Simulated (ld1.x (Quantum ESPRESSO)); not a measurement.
# PBE TM dataset for uranium, scalar-relativistic all-electron reference.

Input for ld1.x (Quantum ESPRESSO) 7.5:

```
&input
   title='U', zed=92., rel=1, dft='PBE', iswitch=3,
   config='[Rn] 5f3 6d1.5 7s1.5 7p0',
   nld=4, rlderiv=4.45, eminld=-5.0, emaxld=5.0, deld=0.02
 /
 &inputp
   pseudotype=2, tm=.true., lloc=0,
   nlcc=.true., rcore=0.65,
   file_pseudopw='U.UPF', file_wfcaegen='ae.wfc', file_wfcncgen='nc.wfc', file_beta='beta', file_chi='chi'
 /
4
6P  2  1   6.00   0.00  1.85  1.85  0.0
6D  3  2   1.50   0.00  4.10  4.10  0.0
5F  4  3   3.00   0.00  1.05  1.05  0.0
6S  1  0   2.00   0.00  2.35  2.35  0.0
 &test
   configts(1)='5f3 6s2 6p6 6d1.5 7s1.5 7p0'
 /
```

Command:

```bash
ld1.x < U.in > U.out
```

Resulting log (shortened: banner, matrices, multipoles, cross overlaps and the repeated all-electron block are left out):

```
[... start of the log left out ...]

      Computing core charge for nlcc:

       r > 0.66 : true rho core
       r < 0.66 : rho core = a sin(br)/r    a=  67.00  b=   3.28

      Integrated core pseudo-charge :  28.03

      Wfc   6P  rcut= 1.828  Using Troullier-Martins method

      Wfc   6D  rcut= 4.068  Using Troullier-Martins method

      Wfc   5F  rcut= 1.055  Using Troullier-Martins method

     ------------------- End of pseudopotential generation -------------------

     Computing logarithmic derivative in   4.46818

       Warning: n=4, l=3 expected 0 nodes, found 1
       Setting wfc to zero for this iteration
       (This warning will only be printed once per wavefunction)

       Warning: n=3, l=2 expected 0 nodes, found 1
       Setting wfc to zero for this iteration
       (This warning will only be printed once per wavefunction)

       Warning: n=2, l=0 expected 1 nodes, found 0
       Setting wfc to zero for this iteration
       (This warning will only be printed once per wavefunction)

 %%%%%%%%%%%%%%%%%%%%%%%%%%%%%%%%%%%%%%%%%%%%%%%%%%%%%%%%%%%%%%%%%%%%%%%%%%%%%%
     Error in routine run_pseudo (1):
     Errors in PS-KS equation
 %%%%%%%%%%%%%%%%%%%%%%%%%%%%%%%%%%%%%%%%%%%%%%%%%%%%%%%%%%%%%%%%%%%%%%%%%%%%%%

     stopping ...
```

The run stopped because the pseudo-atom solver did not find the valence states with the expected number of nodes, which is the usual sign of a ghost state.

The run took about 0.56 s on one core of a shared server CPU.
